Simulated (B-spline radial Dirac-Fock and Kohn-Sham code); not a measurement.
Compton profile of Pa⁷³⁺

System: Pa⁷³⁺ in the configuration [Ne] 3s2 3p6.

Level of theory: the impulse approximation on Dirac-Fock orbitals of the configuration average with a finite nucleus; a B-spline atomic structure program. pz is in atomic units of momentum; subshell profiles are per electron, for a selection of subshells; open shells are spread over both j values by their weights.

| pz | J total | J 2p1/2 | J 2p3/2 | J 3s1/2 | J 3p3/2 |
| --- | --- | --- | --- | --- | --- |
| 4.6 | 0.4292 | 0.0129 | 0.0152 | 0.0397 | 0.0339 |
| 6.3 | 0.3979 | 0.0129 | 0.0151 | 0.0304 | 0.0321 |
| 8.7 | 0.3427 | 0.0128 | 0.0150 | 0.0186 | 0.0273 |
| 12 | 0.2619 | 0.0125 | 0.0145 | 0.00854 | 0.0183 |
| 17 | 0.1688 | 0.0118 | 0.0132 | 0.00487 | 0.00693 |
| 23 | 0.1122 | 0.0102 | 0.0107 | 0.00453 | 0.00225 |
| 31 | 0.07471 | 0.00757 | 0.00713 | 0.00234 | 0.00183 |
| 43 | 0.04062 | 0.00418 | 0.00325 | 0.000433 | 0.00124 |

Problem. What is the peak value J(0), and which subshell contributes most to it?

Solution. J(0) = 0.4664. The 3p3/2 subshell gives the largest part, 30 %.

Mean momentum ⟨p⟩ by subshell (a.u.): 1s1/2 109, 2s1/2 39.2, 2p1/2 50.7, 2p3/2 41.3, 3s1/2 21.0, 3p1/2 24.8, 3p3/2 22.0.

Values without a named source are computed, but for edge energies of neutral atoms, which are taken from tables.
